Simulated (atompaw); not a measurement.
**Scattering properties, PAW (atompaw) potential for In (Z = 49)**

atompaw 4.2.0.5 input, output lines left out:

```
In 49
GGA-PBE scalarrelativistic loggrid 1500 logderivrange -4 5 226
5 5 4 0 0 0
5 0 1
5 1 0
0 0 0
c
c
c
c
v
c
c
c
v
c
c
2
2.75 2.15 1.95 1.75
y
-0.25
n
y
0.35
n
y
-0.15
y
0.65
n
custom rrkj gramschmidtortho sinc
bessel
2.30
2.30
2.75
2.75
2.75
2.45
```

The phase is arctan(r·u′/u) with u = r·R(r), unwrapped; energies in Ry, scanned from -4 to 5 Ry. A pole is an energy at which the radial function vanishes at the test radius. The pseudo phase is shifted by a multiple of π to meet the all-electron one at the reference energy, and phase errors are pseudo minus all-electron; the curves can meet again beyond the range given. Levels narrower than the energy grid can be missing from the lists of poles.

Q: For each channel, where are the poles, and over which energies does the pseudopotential scatter like the atom?

A:

```csv
channel,radius (bohr),reference energy (Ry),"poles, all-electron","poles, pseudo",unbroken range about the reference energy with phases within 0.05 rad,phase error 1 Ry above the reference energy (rad)
s,2.75,-1.74,-0.64,"-0.64, 4.74",below 2.3,-0.000
p,2.75,-1.19,0.51,0.51,below 2.8,-0.000
d,2.75,-0.15,"-2.62, 2.63","1.95, 4.08",-2.2 to 1.8,-0.001
```

Phases in the d channel:

```csv
E (Ry),all-electron,pseudo
-4.00,1.349,-1.759
-3.76,1.336,-1.766
-3.52,1.319,-1.774
-3.28,1.292,-1.783
-3.04,1.236,-1.793
-2.80,0.852,-1.805
-2.56,-1.655,-1.818
-2.32,-1.770,-1.834
-2.08,-1.817,-1.853
-1.84,-1.853,-1.877
-1.60,-1.890,-1.907
-1.36,-1.934,-1.945
-1.12,-1.989,-1.996
-0.88,-2.064,-2.068
-0.64,-2.174,-2.176
-0.40,-2.352,-2.353
-0.16,-2.659,-2.659
0.08,-3.159,-3.159
0.32,-3.706,-3.707
0.56,-4.076,-4.076
0.80,-4.288,-4.288
1.04,-4.417,-4.418
1.28,-4.501,-4.507
1.52,-4.561,-4.575
1.76,-4.607,-4.641
2.00,-4.643,-4.746
2.24,-4.672,-6.414
2.48,-4.698,-7.654
2.72,-4.721,-7.738
2.96,-4.742,-7.776
3.20,-4.763,-7.800
3.44,-4.783,-7.819
3.68,-4.804,-7.834
3.92,-4.826,-7.846
4.16,-4.851,-7.857
4.40,-4.879,-7.868
4.64,-4.914,-7.877
4.88,-4.957,-7.885
```

Cost: the atompaw run behind this needed 1.8 s (wall time) on one thread (processor not recorded).
